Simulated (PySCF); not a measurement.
**`[SiH2]1N[SiH2][C@@H](C#C)[C@@H]1F`, C4H8FNSi2**

Geometry:
```
atom   x (Å)   y (Å)   z (Å)
  C1   2.691   0.013   0.984
  C2   1.812   0.147   0.182
  C3   0.742   0.283  -0.775
 Si4  -0.505   1.620  -0.195
  N5  -1.488   0.541   0.748
 Si6  -1.297  -1.167   0.540
  C7  -0.016  -1.045  -0.881
  F8  -0.712  -1.056  -2.090
  H9   3.471  -0.092   1.677
 H10   1.178   0.521  -1.751
 H11   0.111   2.631   0.662
 H12  -1.238   2.201  -1.322
 H13  -2.193   0.905   1.365
 H14  -0.726  -1.801   1.729
 H15  -2.521  -1.806   0.062
 H16   0.682  -1.887  -0.948
```

Method: TDDFT BHandHLYP/aug-cc-pVDZ circular dichroism and optical rotation, one conformer, gas phase (PySCF 2.14.0). Geometry: GFN2-xTB.

The molecule is flexible and this is one conformer; a measurement averages over conformers.

(1) Draw the ECD and absorption spectra from the lowest 8 states, each a Gaussian of half-width 0.3 eV at 1/e height.

Answers

(1) 
| E (eV) | λ (nm) | Δε (L mol⁻¹ cm⁻¹) | ε (L mol⁻¹ cm⁻¹) |
| --- | --- | --- | --- |
| 5.73 | 216 | +0.37 | 18.4 |
| 5.83 | 213 | +1.01 | 50.4 |
| 5.93 | 209 | +2.20 | 112 |
| 6.03 | 206 | +3.83 | 204 |
| 6.13 | 202 | +5.24 | 313 |
| 6.23 | 199 | +5.40 | 430 |
| 6.33 | 196 | +3.51 | 574 |
| 6.43 | 193 | -0.56 | 792 |
| 6.53 | 190 | -6.35 | 1120 |
| 6.63 | 187 | -13.03 | 1570 |
| 6.73 | 184 | -19.21 | 2140 |
| 6.83 | 181 | -22.85 | 2780 |
| 6.93 | 179 | -22.05 | 3360 |
| 7.03 | 176 | -16.72 | 3620 |

Δε uses R in velocity form, ε uses f in length form. Only the states computed contribute, so the short-wavelength end is incomplete.

Cost: the PySCF run behind this (16 atoms in its input) needed 3.4 min of wall time on one thread of Arm Neoverse N1, with a peak memory of 1.1 GiB. The host was shared with other jobs.
